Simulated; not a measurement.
Gas-phase electronic energies from the program, PBE0-D4/def2-TZVP geometries. CCSD(T)/CBS is the MP2 limit (def2-TZVPP, def2-QZVPP) plus CCSD(T) − MP2 in def2-TZVPP, frozen cores. DFT in def2-TZVPP. B3LYP here is the variant with VWN-RPA as its local correlation; programs differ in this. For Ga outer-core shells are correlated without core-valence functions, which leaves a few kJ/mol of doubt a bond. Scalar relativity is left out up to krypton. One conformer a species, not always the lowest.

Reaction (cleavage of the B–Ga bond): `C[BH][Ga]([NH2])[OH]` + `NCS` → `CBSCN` + `[NH2][GaH][OH]`

`C[BH][Ga]([NH2])[OH]`:

```xyz
12

C    -1.844    0.014   -1.324
B    -1.127   -0.609   -0.099
Ga    0.633    0.169    0.708
N     2.307   -0.557    0.670
O     0.548    1.759    1.554
H    -1.639    1.066   -1.527
H    -2.920   -0.177   -1.366
H    -1.414   -0.552   -2.172
H    -1.580   -1.620    0.365
H     3.135   -0.099    1.009
H     2.525   -1.438    0.236
H     1.376    2.043    1.947
```

`NCS`:

Z-matrix (Å, degrees):
```
C
S 1 1.811
N 1 1.444 2 112.7
H 1 1.097 2 107.3 3 -128.3
H 1 1.092 2 104.7 3 117.9
H 2 1.342 1 96.7 3 83.9
H 3 1.012 1 111.0 2 -65.0
H 3 1.014 1 110.4 2 175.5
```

`CBSCN`:

Z-matrix (Å, degrees):
```
C
B 1 1.560
H 1 1.096 2 109.7
H 1 1.091 2 114.8 3 -122.3
H 1 1.096 2 109.7 3 115.2
S 2 1.769 1 121.3 3 122.2
H 2 1.202 1 121.1 3 -57.7
C 6 1.855 2 103.0 1 -178.4
N 8 1.425 6 116.9 2 73.8
H 8 1.089 6 106.6 2 -49.6
H 8 1.091 6 104.7 2 -164.3
H 9 1.012 8 111.1 6 -62.5
H 9 1.012 8 111.7 6 58.1
```

`[NH2][GaH][OH]`:

Z-matrix (Å, degrees):
```
N
Ga 1 1.813
H 1 1.005 2 123.2
H 1 1.005 2 124.9 3 180.0
O 2 1.789 1 117.7 3 -180.0
H 2 1.547 1 124.0 3 0.0
H 5 0.959 2 114.5 1 0.0
```

Is it downhill or uphill in electronic energy at CCSD(T)/CBS, and by how much? (An estimate is asked.)

The calculation gave: Downhill: ΔE = -128.1 kJ/mol.

What do these levels give: PBE0-D4, B3LYP-D4, ωB97X-V, ωB97M-V, PBE, r2SCAN, HF/def2-TZVPP, MP2/def2-TZVPP, CCSD/def2-TZVPP, MP2/def2-QZVPP, HF/CBS(def2), CCSD/CBS(def2)? (Estimate.)

The calculation gave: PBE0-D4 -135.3, B3LYP-D4 -132.8, ωB97X-V -131.1, ωB97M-V -133.1, PBE -135.8, r2SCAN -141.8, HF/def2-TZVPP -125.3, MP2/def2-TZVPP -139.5, CCSD/def2-TZVPP -127.7, MP2/def2-QZVPP -137.1, HF/CBS(def2) -124.9, CCSD/CBS(def2) -123.6 kJ/mol.

Largest T1 diagnostic among the species: 0.014.

In def2-TZVPP, CCSD(T) changes the Hartree–Fock value by −6.9 kJ/mol (the triples alone add −4.5 kJ/mol) and MP2 changes it by −14.2 kJ/mol.

Wall-clock times of runs on species here (7 to 13 atoms): PBE0-D4/def2-TZVPP single point (4 runs), 1.8 to 5.5 s each on 2 to 4 threads; B97M-V/def2-TZVPP single point (3 runs), 4.1 to 14 s each on 2 threads; wB97X-V/def2-TZVPP single point (4 runs), 4.2 to 13 s each on 2 to 4 threads; MP2/def2-QZVPP single point (4 runs), 4.6 to 21 s each on 2 to 4 threads, plus one NVIDIA H100 GPU for one of the runs; CCSD(T)/def2-TZVPP single point (4 runs), 3.1 s to 2.8 min each on 2 to 4 threads, plus one NVIDIA H100 GPU for one of the runs; PBE0-D4/def2-TZVP vibrational analysis (3 runs), 43 to 56 s each on 2 threads, plus one NVIDIA H100 GPU for one of the runs. They ran on AMD EPYC 7R13 or Arm Neoverse V2 (where recorded). Some hosts and some GPUs were shared with other jobs. The program was a development build.
